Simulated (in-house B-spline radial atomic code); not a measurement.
Configurations of Lr⁺, with energies counted from [Rn] 5f14 7s2. Method: Dirac-Hartree-Fock, average of configuration, Fermi nucleus of rms radius 5.94651 fm. Calculated with an all-electron radial atomic-structure program (B-spline basis). Energies include first-order Breit, QED and recoil terms.

Occupations are held fixed; configurations that lie above the ionisation limit could autoionise.

| configuration | E - E(ref) (eV) | highest orbital | its <r> (bohr) |
| --- | --- | --- | --- |
| [Rn] 5f14 7s1 (8p3/2)1 | 8.9566 | 8p3/2 | 9.644 |
| [Rn] 5f14 7s1 (11g9/2)1 | 12.636 | 11g9/2 | 85.68 |
| [Rn] (5f5/2)6 (5f7/2)7 7s2 (8d5/2)1 | 20.536 | 8d5/2 | 13.6 |
| [Rn] (5f5/2)5 (5f7/2)8 (5g9/2)1 7s2 | 23.666 | 5g9/2 | 13.72 |
| [Xe] 4f14 5d10 5f14 6s2 (6p1/2)1 (6p3/2)4 7s2 10s1 | 56.374 | 10s1/2 | 19.26 |
| [Xe] 4f14 5d10 5f14 6s2 (6p1/2)1 (6p3/2)4 7s2 (9d3/2)1 | 56.677 | 9d3/2 | 20.94 |
| [Xe] 4f14 (5d3/2)4 (5d5/2)5 5f14 6s2 6p6 7s2 10s1 | 173.78 | 10s1/2 | 19.21 |

Order these further configurations by energy, lowest first.
A. [Xe] 4f14 5d10 5f14 6s2 (6p1/2)1 (6p3/2)4 (6g7/2)1 7s2
B. [Rn] 5f14 7s1 (9d3/2)1
C. [Rn] 5f14 7s1 (11f7/2)1
D. [Xe] 4f14 (5d3/2)3 (5d5/2)6 5f14 6s2 6p6 7s2 (11g9/2)1
E. [Xe] 4f14 5d10 5f14 6s2 (6p1/2)1 (6p3/2)4 7s2 (8d5/2)1

B (11.296 eV), C (12.409 eV), E (55.768 eV), A (56.996 eV), D (192.8 eV).

How far above the reference does [Rn] 5f14 7s1 (10f7/2)1 lie?

12.229 eV; its least bound orbital is 10f7/2 with <r> = 44.57 bohr.

How far above the reference does [Xe] 4f14 5d10 5f14 6s2 (6p1/2)1 (6p3/2)4 7s2 (10g9/2)1 lie?

57.964 eV; its least bound orbital is 10g9/2 with <r> = 69.9 bohr.

Cost: 15 timed runs behind this took 1.7 to 8.7 s of wall time each (median 3.7 s), on one thread (processor not recorded).
